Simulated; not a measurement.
Reactions of C$_{2}$H$_{9}$AlOSi (`C[O][Al]([CH3])[SiH3]`).

Calculated with an electronic-structure code (gas phase, PBE0-D4/def2-TZVP geometries, no zero-point term in ΔE). CBS: MP2 limit from def2 TZ/QZ plus the TZ coupled-cluster correction, frozen cores. This one scheme is used for every species, atoms too. For atomizations the MP2-based limit and the directly extrapolated one differ by several kJ/mol either way, and by 10 to 25 for some Ge, Se and Sn compounds, so smaller differences from it don't rank the levels. No spin–orbit coupling; open shells (•) take unrestricted orbitals. Spin–orbit coupling would lower the free atoms: a little for Al, C, O, Si. One conformer a species, not always the lowest.

Problem. Order these by ΔE at CCSD(T)/CBS, lowest first. (Estimate.)
A. `C[O][Al]([CH3])[SiH3]` → `[CH3][AlH][O]C[SiH3]`
B. `C[O][Al]([CH3])[SiH3]` + NH₃ → `C[O][Al]([CH3])[NH2]` + SiH₄
C. `C[O][Al]([CH3])[SiH3]` + `C=C[SiH]([SiH3])Cl` → `C=[CH][Al]([CH3])[SiH3]` + `CO[SiH]([SiH3])Cl`
D. `C[O][Al]([CH3])[SiH3]` → `CO[SiH2][AlH][CH3]`
E. `C[O][Al]([CH3])[SiH3]` + `N[SiH](O)S` → `[CH3][Al]([NH2])[SiH3]` + `CO[SiH](O)S`
F. `C[O][Al]([CH3])[SiH3]` + H–F → `C[O][Al]([CH3])[F]` + SiH₄
G. `C[O][Al]([CH3])[SiH3]` + `FC(F)[SiH3]` → `[CH3][Al]([SiH3])[SiH3]` + `COC(F)F`
H. `C[O][Al]([CH3])[SiH3]` → Al• + 2 C• + 9 H• + O• + Si•

Solution. F (-1.93 eV), B (-0.87 eV), E (-0.06 eV), A (+0.26 eV), C (+0.38 eV), D (+0.75 eV), G (+1.17 eV), H (+50.56 eV).

Largest T1 diagnostic: 0.018, for Al•.

Wall times of runs on species here (2 to 14 atoms): PBE0-D4/def2-TZVP relaxation (17 runs), 0.76 s to 2.7 min each on 2 to 4 threads, plus one NVIDIA H100 GPU for 2 of the runs; PBE0-D4/def2-TZVP vibrational analysis (13 runs), 1.2 s to 3.8 min each on 2 to 4 threads, plus one NVIDIA H100 GPU for 2 of the runs. They ran on various AMD EPYC, Arm Neoverse and Intel Xeon processors (where recorded). Some hosts and some GPUs were shared, and the program was a development build.
